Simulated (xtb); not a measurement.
H6Al2O6, singlet, geometry from GFN2-xTB (such geometries of metal compounds can be far from the true shape); GFN-FF run with xtb.

Input for xtb:
```
$ xtb mol.xyz --gfnff --json

# file mol.xyz
14

Al     1.35687364     0.10069769     0.03531370
Al    -1.35687364    -0.10069769    -0.03531370
O     -0.09048847     1.20743213     0.03386192
H     -0.16160947     2.15643458     0.06047628
O      2.01487826     0.10750758     1.55086135
H      2.79264014     0.15094617     2.08034506
O      2.30547994     0.20976127    -1.31868341
H      2.27973047     0.23429382    -2.26226327
O      0.09048847    -1.20743213    -0.03386192
H      0.16160947    -2.15643458    -0.06047628
O     -2.30547994    -0.20976127     1.31868341
H     -2.27973047    -0.23429382     2.26226327
O     -2.01487826    -0.10750758    -1.55086135
H     -2.79264014    -0.15094617    -2.08034506
```

Q: Write the output that xtb gives for this input, abridged.

A: 
```
   ID    Z sym.   atoms
    1   13 Al     1, 2
    2    8 O      3, 5, 7, 9, 11, 13
    3    1 H      4, 6, 8, 10, 12, 14

           -------------------------------------------------
          |                Calculation Setup                |
           -------------------------------------------------

          ==================== Thresholds ====================
          CN  :   150.00000
          rep :   500.00000
          disp:  2500.00000
          HB1 :   250.00000
          HB2 :   450.00000

          Pauling EN used:
          Z : 1  EN :  2.20
          Z : 8  EN :  3.44
          Z :13  EN :  1.61
          electric field strengths (au): 0.000

           -------------------------------------------------
          |           Force Field Initialization            |
           -------------------------------------------------

          distances ...
          ----------------------------------------
          generating topology and atomic info file ...
          pair mat ...
          computing topology distances matrix with Floyd-Warshall algo ...
          making topology EEQ charges ...
          #fragments for EEQ constrain: 1
          ----------------------------------------
          generating topology and atomic info file ...
          pair mat ...
          computing topology distances matrix with Floyd-Warshall algo ...
          making topology EEQ charges ...
          #fragments for EEQ constrain: 1
          rings ...
          # BATM   116
          # H in HB   6

  atom   neighbors  erfCN metchar sp-hybrid imet pi  qest     coordinates
    1  Al      5    3.91   0.07         5    1    0   0.443    2.564120    0.190291    0.066733
    2  Al      5    3.91   0.07         5    1    0   0.443   -2.564120   -0.190291   -0.066733
    3  O       3    2.77   0.00         3    0    0  -0.356   -0.170998    2.281716    0.063990
    4  H       1    0.98   0.00         0    0    0   0.217   -0.305398    4.075071    0.114284
    5  O       2    1.92   0.00         3    0    0  -0.418    3.807568    0.203160    2.930703
    6  H       1    0.98   0.00         0    0    0   0.266    5.277325    0.285247    3.931282
    7  O       2    1.92   0.00         3    0    0  -0.418    4.356726    0.396391   -2.491950
    8  H       1    0.98   0.00         0    0    0   0.266    4.308066    0.442751   -4.275058
    9  O       3    2.77   0.00         3    0    0  -0.356    0.170998   -2.281716   -0.063990
   10  H       1    0.98   0.00         0    0    0   0.217    0.305398   -4.075071   -0.114284
   11  O       2    1.92   0.00         3    0    0  -0.418   -4.356726   -0.396391    2.491950
   12  H       1    0.98   0.00         0    0    0   0.266   -4.308066   -0.442751    4.275058
   13  O       2    1.92   0.00         3    0    0  -0.418   -3.807568   -0.203160   -2.930703
   14  H       1    0.98   0.00         0    0    0   0.266   -5.277325   -0.285247   -3.931282

          #atoms :   14
          #bonds :   15
          #angl  :   30
          #tors  :   58
          #nmol  :   1
          #optfrag :   1
           -------------------------------------------------
          |                   G F N - F F                   |
          |          A general generic force-field          |
          |                  Version 1.0.3                  |
           -------------------------------------------------
          Number of HB bonds (bound hydrogen)     360
          Number of HB bonds (unbound hydrogen)   180
          Number of XB bonds                      0

         :::::::::::::::::::::::::::::::::::::::::::::::::::::
         ::                     SUMMARY                     ::
         :::::::::::::::::::::::::::::::::::::::::::::::::::::
         :: total energy              -1.575444407000 Eh    ::
         :: gradient norm              0.156440563511 Eh/a0 ::
         ::.................................................::
         :: bond energy               -1.354635230648 Eh    ::
         :: angle energy               0.011780973387 Eh    ::
         :: torsion energy             0.010269481351 Eh    ::
         :: repulsion energy           0.169723890082 Eh    ::
         :: electrostat energy        -0.406717187061 Eh    ::
         :: dispersion energy         -0.006219108655 Eh    ::
         :: HB energy                 -0.000000246120 Eh    ::
         :: XB energy                  0.000000000000 Eh    ::
         :: bonded atm energy          0.000353020662 Eh    ::
         :: external energy            0.000000000000 Eh    ::
         :: add. restraining           0.000000000000 Eh    ::
         :: total charge              -0.000000000000 e     ::
         :::::::::::::::::::::::::::::::::::::::::::::::::::::

           -------------------------------------------------
          |                Property Printout                |
           -------------------------------------------------

molecular dipole:
                 x           y           z       tot (Debye)
 q only:       -0.000       0.000      -0.000       0.000

           -------------------------------------------------
          | TOTAL ENERGY               -1.575444407000 Eh   |
          | GRADIENT NORM               0.156440563511 Eh/α |
           -------------------------------------------------
########################################################################
[WARNING] Runtime exception occurred
-1- gfnff_setup: Could not read topology file.
########################################################################

normal termination of xtb
```
